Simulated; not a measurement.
All-electron atom: Pu XLVIII in [Kr] 4d10 4f1.

All-electron calculation, non-relativistic Kohn-Sham, PBE, spin-polarised, spherical densities, point nucleus; open shells are filled with parallel spins first (spin-orbit coupling, left out, can overturn this in heavy ions); relativity is left out, which matters for an element this heavy. Program: a radial shooting solver on a logarithmic mesh with Libxc functionals.

Energy parts (Ry):
| part | energy |
|---|---|
| total | -51146.3709 |
| kinetic | 51140.6828 |
| electron-nucleus | -113319.0298 |
| Hartree | 11753.7883 |
| exchange-correlation | -721.8121 |

Orbitals (lengths in bohr, moments of r in powers of bohr; r(90%) holds 90 % of the orbital's charge):
orbital  occ.  eigenvalue (Ry)  r(90%)
1s up       1        -7878.720  0.0286
1s down     1        -7878.720  0.0286
2s up       1        -1503.043   0.103
2s down     1        -1503.032   0.103
2p up       3        -1460.210  0.0914
2p down     3        -1460.203  0.0914
3s up       1        -496.0238   0.240
3s down     1        -495.8294   0.240
3p up       3        -475.5358   0.233
3p down     3        -475.3613   0.232
3d up       5        -437.5230   0.208
3d down     5        -437.4010   0.208
4s up       1        -223.5050   0.466
4s down     1        -223.3512   0.466
4p up       3        -213.9999   0.464
4p down     3        -213.8420   0.465
4d up       5        -196.7712   0.457
4d down     5        -196.5978   0.457
4f up       1        -174.8201   0.424
4f down     0        -174.5983   0.424
5s up       0        -126.6827   0.784
5s down     0        -126.6184   0.785
5p up       0        -122.0545   0.791
5p down     0        -121.9894   0.792

The highest occupied level is 4f up at -2378.5 eV. Virial ratio -V/T = 2.00011.

Cost: the run behind this needed 0.17 s of wall time on one thread (processor not recorded).
